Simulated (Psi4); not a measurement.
C2H6Al2Cl4, singlet, at a GFN2-xTB geometry (such geometries of metal compounds can be far from the true shape), with bond 13-2 at 1.3 times its length. Base run: BLYP/STO-3G (Psi4).

Input for Psi4:
```
memory 2 GB

molecule mol {
0 1
  Al    1.283550   -0.004052   -0.042935
  Al   -1.283276    0.004306   -0.050425
  C     0.006880    1.757586   -0.396576
  H     0.871976    2.304267    0.019710
  H    -0.857052    2.309897    0.014665
  H     0.010706    1.969507   -1.471528
  Cl    1.905675   -0.011358    1.886968
  Cl    2.567162   -0.003927   -1.610954
  C    -0.004531   -1.755395   -0.406197
  H    -0.872040   -2.304326    0.002028
  H     0.856989   -2.309956    0.007073
  H    -0.002062   -1.961446   -1.482294
  Cl   -2.106711    0.000123    2.453687
  Cl   -2.557689    0.012760   -1.625907
}

set basis sto-3g
set reference rks

energy('blyp')
print_variables()
```

Variants of this job, named by their change:

| change | ΔE vs base (mEh) | SCF cycles | grid points | basis functions |
|---|---|---|---|---|
| base | 0.000 | 9 | 286592 | 70 |
| scf_type = pk | 5.193 | 9 | 286592 | 70 |
| dft_radial_scheme = becke | 0.011 | 9 | 254607 | 70 |
| dft_radial_points = 99 | 0.005 | 9 | 376519 | 70 |
| ints_tolerance = 1e-8 | 0.000 | 9 | 286592 | 70 |
| dft_spherical_points = 434 | -0.058 | 9 | 410839 | 70 |
| dft_nuclear_scheme = becke | -0.023 | 9 | 283881 | 70 |
| scf_initial_accelerator = none | 0.000 | 10 | 286592 | 70 |
| dft_spherical_points = 194 | -0.039 | 9 | 184730 | 70 |
| e_convergence = 1e-4 | 0.000 | 9 | 286592 | 70 |
| dft_basis_tolerance = 1e-8 | 0.000 | 9 | 282118 | 70 |
| cholesky_tolerance = 1e-3 (with scf_type cd) | -0.254 | 9 | 286592 | 70 |
| diis_max_vecs = 15 | 0.000 | 9 | 286592 | 70 |
